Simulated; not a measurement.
A geometry optimisation was started from the structure below. SnH2(SiH3)2, start shape: trigonal monopyramidal, second arrangement of the ligands; pre-relaxed with PBE0/def2-TZVP with def2 ECPs. The geometry shown is the pre-relaxed one.

```xyz
11

Sn    -0.7555     0.0000    -0.6841
Si    -1.1258     0.0000     1.8546
H     -2.5770     0.0000     2.1796
H     -0.5014    -1.2073     2.4583
H     -0.5014     1.2073     2.4583
Si     1.7442     0.0000    -1.2936
H      2.5745     0.0000    -0.0596
H      2.0841    -1.2087    -2.0899
H      2.0841     1.2087    -2.0899
H     -1.5128     1.3741    -1.3667
H     -1.5128    -1.3741    -1.3667
```
Charge 0, spin multiplicity 1.

Describe the outcome of relaxing it with frozen-core MP2/def2-TZVP with def2 ECPs, restricted.

After 5 energy evaluations the energy has fallen by 1.23 kJ/mol and the intended bonds are there, in a shape that is tetrahedral. The end point (Cs): first-order saddle, 74i cm⁻¹. The lowest imaginary mode moves mainly H8, H9, H7. The symmetry of the start probably held the run here.
Followed downhill from there, the structure relaxes by a further 2.37 kJ/mol and now the bonds are those of the previous point, in a shape that is tetrahedral (now against before: another conformation, H–Si–Sn–Si torsions 59/60/179/180° against 0/60/120/180°). The end point (C2v): minimum.

Final geometry:
```xyz
11

Sn    -0.7439    -0.1749    -0.6709
Si    -1.1203     0.1840     1.8227
H     -2.5611     0.1167     2.1503
H     -0.4035    -0.8588     2.5893
H     -0.5985     1.5104     2.2189
Si     1.7266    -0.0350    -1.2759
H      2.4794    -1.0714    -0.5359
H      1.9232    -0.2421    -2.7271
H      2.2556     1.2954    -0.9039
H     -1.6061     0.9894    -1.5452
H     -1.3513    -1.6884    -1.1221
```

Bonds are judged by distance (1.2 times the sum of covalent radii, 1.32 for bridging hydrogen, 1.5 where pieces are held stiffly; atoms across a flat four-ring of two O, N, S or halogen bridges, and doubly bridged s-block atoms, are not joined).
